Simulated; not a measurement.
Reactions of CH₆AlBO, SMILES `[CH3][AlH][BH]O`.

Computed with an electronic-structure code on PBE0-D4/def2-TZVP structures; ΔE is electronic, products minus reactants. CBS: MP2 limit from def2 TZ/QZ plus the TZ coupled-cluster correction, frozen cores. This one scheme is used for every species. Double bonds are as drawn, so ΔE can hold a change between cis and trans. For Ga outer-core shells are correlated without core-valence functions, which leaves a few kJ/mol of doubt a bond. Scalar relativity is left out up to krypton. One conformer a species, not always the lowest. Close contacts that the SMILES don't draw, and that count in the energies: Ga···O 2.21 Å in `OB[NH][GaH2]`.

```json
{"reaction": "`[CH3][AlH][BH]O` + `CO[SiH2][SiH3]` → `OBO[SiH2][SiH3]` + `[CH3][AlH][CH3]`", "HF/CBS(def2) (eV)": "-2.96", "CCSD(T)/CBS(def2) (eV)": "-2.94"}
{"reaction": "`[CH3][AlH][BH]O` + `C=N` → `N=CBO` + `[CH3][AlH2]`", "HF/CBS(def2) (eV)": "-0.71", "CCSD(T)/CBS(def2) (eV)": "-0.67"}
{"reaction": "`[CH3][AlH][BH]O` + `C/N=C/O` → `C/N=C(\\C)O` + `O[BH][AlH2]`", "HF/CBS(def2) (eV)": "0.16", "CCSD(T)/CBS(def2) (eV)": "0.23"}
{"reaction": "`[CH3][AlH][BH]O` + `OCF` → `OBOCF` + `[CH3][AlH2]`", "HF/CBS(def2) (eV)": "-2.05", "CCSD(T)/CBS(def2) (eV)": "-1.81"}
{"reaction": "`[CH3][AlH][BH]O` + `N=CCN` → `C/N=C\\CN` + `O[BH][AlH2]`", "HF/CBS(def2) (eV)": "0.70", "CCSD(T)/CBS(def2) (eV)": "0.80"}
{"reaction": "`[CH3][AlH][BH]O` + `[NH2][GaH2]` → `OB[NH][GaH2]` + `[CH3][AlH2]`", "HF/CBS(def2) (eV)": "-1.63", "CCSD(T)/CBS(def2) (eV)": "-1.50"}
{"reaction": "`[CH3][AlH][BH]O` + `FCS` → `[CH3][AlH][S]CF` + `BO`", "HF/CBS(def2) (eV)": "-1.75", "CCSD(T)/CBS(def2) (eV)": "-1.71"}
{"reaction": "`[CH3][AlH][BH]O` + `C[NH][AlH][NH2]` → `[CH3][AlH][BH]N` + `C[NH][AlH][OH]`", "HF/CBS(def2) (eV)": "-0.58", "CCSD(T)/CBS(def2) (eV)": "-0.62"}
{"reaction": "`[CH3][AlH][BH]O` + CH₃NH₂ → `CNBO` + `[CH3][AlH2]`", "HF/CBS(def2) (eV)": "-1.88", "CCSD(T)/CBS(def2) (eV)": "-1.74"}
{"reaction": "`[CH3][AlH][BH]O` + `OBF` → `[CH3][AlH2]` + `OBB(O)F`", "HF/CBS(def2) (eV)": "-0.20", "CCSD(T)/CBS(def2) (eV)": "-0.16"}
```

Largest T1 diagnostic: 0.014, for `OBB(O)F`.

Wall times of runs on species here (5 to 13 atoms): PBE0-D4/def2-TZVP relaxation (26 runs), 2.3 s to 4.4 min each; PBE0-D4/def2-TZVP vibrational analysis (24 runs), 11 s to 4.4 min each. They ran on 2 to 4 threads of various AMD EPYC, Arm Neoverse and Intel Xeon processors (where recorded). Some hosts were shared, and the program was a development build.
